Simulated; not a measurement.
An input meant for mer-MnBr3(py)3 (C₁₅H₁₅Br₃MnN₃) (charge 0, quintet).

```yaml
crystal:
  periodic: [false, false, false]
  atoms:
    - {symbol: Br, position_ang: [1.004885, -0.062015, 2.601249]}
    - {symbol: Br, position_ang: [1.027260, 0.058766, -2.565934]}
    - {symbol: Br, position_ang: [3.399003, -0.052233, 0.103956]}
    - {symbol: C, position_ang: [-1.875386, 0.880363, -0.967076]}
    - {symbol: C, position_ang: [-3.081111, 0.780820, -0.747047]}
    - {symbol: C, position_ang: [-3.981609, -0.160087, -0.178573]}
    - {symbol: C, position_ang: [-2.960040, -1.019797, 1.045434]}
    - {symbol: C, position_ang: [-1.560662, -0.817766, 0.659015]}
    - {symbol: C, position_ang: [0.255002, 2.894578, 0.956802]}
    - {symbol: C, position_ang: [0.142352, 4.368035, 0.998573]}
    - {symbol: C, position_ang: [1.096904, 5.006730, 0.019965]}
    - {symbol: C, position_ang: [1.838348, 4.366220, -0.915218]}
    - {symbol: C, position_ang: [1.770118, 3.047603, -0.755760]}
    - {symbol: C, position_ang: [0.254469, -3.069359, -0.895977]}
    - {symbol: C, position_ang: [0.247982, -4.376024, -0.679332]}
    - {symbol: C, position_ang: [1.128585, -5.049965, -0.220163]}
    - {symbol: C, position_ang: [2.035576, -4.418010, 0.761575]}
    - {symbol: C, position_ang: [1.799139, -2.962907, 0.928418]}
    - {symbol: Mn, position_ang: [1.102996, -0.099179, -0.124915]}
    - {symbol: N, position_ang: [-1.218730, 0.057251, 0.100722]}
    - {symbol: N, position_ang: [1.171280, 2.475053, 0.030491]}
    - {symbol: N, position_ang: [1.154006, -2.340020, -0.125063]}
    - {symbol: H, position_ang: [-1.026083, 1.417819, -1.323951]}
    - {symbol: H, position_ang: [-3.743641, 1.495595, -1.720948]}
    - {symbol: H, position_ang: [-4.882932, 0.119230, 0.065150]}
    - {symbol: H, position_ang: [-3.548483, -1.530435, 1.332525]}
    - {symbol: H, position_ang: [-1.093711, -1.682068, 1.485122]}
    - {symbol: H, position_ang: [-0.644460, 2.437903, 1.576720]}
    - {symbol: H, position_ang: [-0.486215, 4.980228, 1.726338]}
    - {symbol: H, position_ang: [1.001762, 6.130413, -0.091312]}
    - {symbol: H, position_ang: [2.617450, 4.782486, -1.430705]}
    - {symbol: H, position_ang: [2.209755, 2.341019, -1.539290]}
    - {symbol: H, position_ang: [-0.270716, -2.375339, -1.545801]}
    - {symbol: H, position_ang: [-0.249344, -4.835837, -1.618442]}
    - {symbol: H, position_ang: [1.162900, -6.166382, -0.118764]}
    - {symbol: H, position_ang: [2.564821, -4.918066, 1.460477]}
    - {symbol: H, position_ang: [2.326750, -2.356507, 1.484354]}
basis:
  gaussian: {orbitals: def2-TZVP, fitting: {mean_field: def2-universal-jkfit}, final_grid: {core_spheres: 8, valence_spheres: 7, degree: 23}}
magnetization: {spin_polarized: true, initial_magnetization: 4}
hamiltonian: {xc: {name: wB97X}, pseudopotentials: {relativity: none}}
scf: {omitted_lower_state_checks: [starts]}
relax: {f_tol: 0.001, max_steps: 2}
```

```sh
$ dft run in.yaml --threads 2 --pin off --events-out ev --progress --plain --max-ram 22528MiB --backend cuda --devices 0, --max-vram 18GiB
```

It prints (some lines left out):

```
Functional definition: wB97X
2688 factors; integrals over basis functions are off by at most 5.9e-1 eV
2688 factors; integrals over basis functions are off by at most 3.7e-7 eV
mean field evaluation 1: about -261701.7149 eV, gradient 6.1e1 eV
mean field evaluation 2: about -261701.4350 eV, gradient 7.0e1 eV
mean field evaluation 4: about -261718.4501 eV, gradient 1.1e1 eV
mean field evaluation 8: about -261719.0984 eV, gradient 8.4e-1 eV
mean field evaluation 16: about -261719.1632 eV, gradient 7.1e-2 eV
mean field -261719.22947331 eV, -9618.0042834789 hartree, gradient 1.6e-5 eV, S^2 6.604258; 0 other end points of the search recorded, 0 dependent functions left out
reference -261719.22940495 eV, -9618.0042809667 hartree; 130, 126 occupied and 707, 711 virtual orbitals, 2688 factors
relax step   1: F+E_penalty+E_count = -261719.22947331 eV  Δ(F+E_penalty+E_count) = +0.000e0 eV  max|allowed force component| = 1.890e1 eV/Å  Δτ_max = 0.0000 Å  (128 SCF iters, accepted)
2688 factors; integrals over basis functions are off by at most 4.2e-1 eV
2688 factors; integrals over basis functions are off by at most 3.7e-7 eV
mean field evaluation 32: about -261734.7533 eV, gradient 7.2e-1 eV
mean field -261734.80315656 eV, -9618.5766057821 hartree, gradient 2.3e-5 eV, S^2 6.177116; 0 other end points of the search recorded, 0 dependent functions left out
reference -261734.80308206 eV, -9618.5766030441 hartree; 130, 126 occupied and 707, 711 virtual orbitals, 2688 factors
relax step   2: F+E_penalty+E_count = -261734.80315656 eV  Δ(F+E_penalty+E_count) = -1.557e1 eV  max|allowed force component| = 5.455e0 eV/Å  Δτ_max = 0.1996 Å  (95 SCF iters, accepted)
Error: geometry relaxation did not converge after 2 steps: max|allowed force component| = 5.46e0 eV/Å (threshold 1.0e-3). Raise `relax.max_steps` over both its present limit and 2, loosen `relax.f_tol`, or start from a geometry closer to equilibrium. Where this run's directory can be resumed (`checkpoint.write`), a resume goes on for up to `relax.max_steps` more
```

(1) Something in this input is off. What?

Results:

(1) The relaxation is allowed too few steps for its threshold. The SCF steps converged, but the relaxation ran out of steps.

Timing: the calculation behind this (37 atoms in its input) lasted 47 s of wall time on one NVIDIA H100 GPU, with 2 threads of AMD EPYC 7R13. The host and GPU were shared, so the time is rough. The program was a development build.
